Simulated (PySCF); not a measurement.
Predicted microwave data (PBE0/pcSseg-1 in PySCF (dipole) on a GFN2-xTB geometry, gas phase) for one isomer of C5H13ClOSi2:

| Item | Value |
| --- | --- |
| Rotational constants | A = 1163, B = 557.5, C = 408.5 MHz |
| Dipole components | \|μa\| = 0.41 D, \|μb\| = 2.81 D, \|μc\| = 1.09 D |
| Inertial defect | -103.71 u·Å² |
| κ | -0.61 |

Question: Which structure is it? (One computed conformer of each.)
A. `[CH3:1][CH2:2][O:3]/[C:4](=[CH:5]\[SiH3:6])[SiH2:7][CH2:8][Cl:9]` with C1–C2–O3–C4 178°, C2–O3–C4–C5 166°, O3–C4–Si7–C8 -179°, C4–Si7–C8–Cl9 -67°
B. `[CH3:1][CH:2]([CH3:3])[C@@H:4]1[CH2:5][SiH2:6][O:7][Si@@H:8]1[Cl:9]` with C1–C2–C4–C5 180°, C2–C4–C5–Si6 -158°, C4–C5–Si6–O7 23°, C5–Si6–O7–Si8 -5°, Si6–O7–Si8–Cl9 109°
C. `[CH2:1]=[C:2]([Cl:3])[SiH2:4][O:5][CH2:6][SiH:7]([CH3:8])[CH3:9]` with C1–C2–Si4–O5 0°, C2–Si4–O5–C6 180°, Si4–O5–C6–Si7 180°, O5–C6–Si7–C8 60°

Answer: A. It is CCO/C(=C\[SiH3])[SiH2]CCl, an asymmetric top, point group C1. The candidates at the same level (rigid rotor, commonest isotopes):

| SMILES | A (MHz) | B (MHz) | C (MHz) | μa (D) | μb (D) | μc (D) | Δ (u·Å²) | point group | rotor |
| --- | --- | --- | --- | --- | --- | --- | --- | --- | --- |
| CCO/C(=C\[SiH3])[SiH2]CCl | 1163 | 557.5 | 408.5 | 0.41 | 2.81 | 1.09 | -103.71 | C1 | asymmetric top |
| C=C(Cl)[SiH2]OC[SiH](C)C | 2000 | 398.1 | 374.1 | 2.24 | 0.13 | 0.00 | -171.07 | Cs | near-prolate asymmetric top |
| CC(C)[C@@H]1C[SiH2]O[Si@@H]1Cl | 1169 | 880.4 | 577.6 | 1.64 | 2.02 | 0.10 | -131.60 | C1 | asymmetric top |

`CC(C)[C@@H]1C[SiH2]O[Si@@H]1Cl` has B 58 % too high; `C=C(Cl)[SiH2]OC[SiH](C)C` has A 72 % too high. No structure here is proved a minimum.

Run times: 3 timed runs behind this (PBE0/pcSseg-1 NMR shielding; inputs of 22 atoms) took 1.9 to 2.3 min of wall time each, on one thread of Arm Neoverse N1 or Intel Xeon at 2.7 GHz. The hosts were shared with other jobs, which can slow a run.
